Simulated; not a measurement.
Species: Rh33+. Configuration: [Ne] 3s2.

Calculated with a radial shooting solver on a logarithmic mesh with Libxc functionals: scalar-relativistic Kohn-Sham, SCAN, spin-polarised, spherical densities, finite nucleus; meta-GGA in the generalised Kohn-Sham scheme; Fermi nuclear charge, rms radius 4.4945 fm.

Energy parts (hartree):
| part | energy |
|---|---|
| total | -3914.07997 |
| kinetic | 4080.70325 |
| electron-nucleus | -8437.97547 |
| Hartree | 523.94124 |
| exchange-correlation | -80.74898 |

Orbitals (lengths in bohr, moments of r in powers of bohr):
orbital,occ.,eigenvalue (hartree),<r>
1s,2,-917.3548,0.03261
2s,2,-188.6655,0.1393
2p,6,-176.4830,0.1212
3s,2,-74.78464,0.3390

The highest occupied level is 3s at -2035.0 eV. The density falls to 0.001 e/bohr^3 at r = 0.86 bohr.

Timing: the run behind this took 0.07 s (wall time) on one thread (processor not recorded).
